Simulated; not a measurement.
Values are calculated unless marked as measured or tabulated.
All-electron atom: Cf2+ in [Rn] 5f9 6d1 (not the ground configuration). Code: a radial shooting solver on a logarithmic mesh with Libxc functionals. Model: Dirac Kohn-Sham, PBE, spin-unpolarised, spherical densities, point nucleus; open shells are shared between the two j in proportion to 2j + 1.

Spin-orbit splittings of the eigenvalues, e(l+1/2) - e(l-1/2), with zeta = 2 splitting/(2l+1) and mean radii in bohr:

shell	occ.	splitting (eV)	zeta (eV)	<r> j=l-1/2	<r> j=l+1/2
2p	6	5273	3516	0.04099	0.05209
3p	6	1235	823.6	0.1249	0.1448
3d	10	240.6	96.23	0.1244	0.1301
4p	6	332.3	221.5	0.2858	0.3240
4d	10	59.52	23.81	0.3182	0.3293
4f	14	16.31	4.661	0.3132	0.3185
5p	6	84.48	56.32	0.6087	0.6890
5d	10	12.57	5.029	0.7566	0.7841
5f	9	1.722	0.4921	1.122	1.158
6p	6	13.62	9.081	1.436	1.689
6d	1	0.8741	0.3496	2.492	2.621

Time and hardware: the run behind this took 0.22 s of wall time on one thread (processor not recorded).
